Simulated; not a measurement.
All-electron atom: Zn3+ in [Ar] 3d9 (the NIST ground configuration). Method: scalar-relativistic Kohn-Sham, PBE, spin-polarised, spherical densities, point nucleus; open shells are filled with parallel spins first; computed with a radial shooting solver on a logarithmic mesh with Libxc functionals.

Normalised radial functions P(r) = r R(r), r in bohr:

r           3s up   3d up
0.001676   0.0673  0.0000
0.002481   0.0962  0.0000
0.003672   0.1359  0.0000
0.005477   0.1896  0.0001
0.008106   0.2553  0.0002
0.012      0.3289  0.0005
0.01775    0.3942  0.0016
0.02628    0.4171  0.0046
0.0392     0.3392  0.0135
0.05801    0.1037  0.0366
0.08585   -0.2867  0.0925
0.1271    -0.6603  0.2123
0.188     -0.6499  0.4275
0.2783     0.0131  0.7271
0.4151     0.9869  1.0075
0.6144     1.3530  1.0788
0.9093     0.8985  0.8819
1.346      0.3060  0.5426
1.991      0.0462  0.2327
2.971      0.0021  0.0558
4.397      0.0000  0.0057
6.507      0.0000  0.0002

3s up: eigenvalue -171.67 eV, 2 radial nodes at r = 0.0652, 0.277 bohr, <r> = 0.677 bohr, 90 % of the charge inside 1.01 bohr. 3d up: eigenvalue -51.278 eV, 0 radial nodes, <r> = 0.817 bohr, 90 % of the charge inside 1.39 bohr.

Time and hardware: the calculation behind this needed 0.23 s of wall time on one thread (processor not recorded).
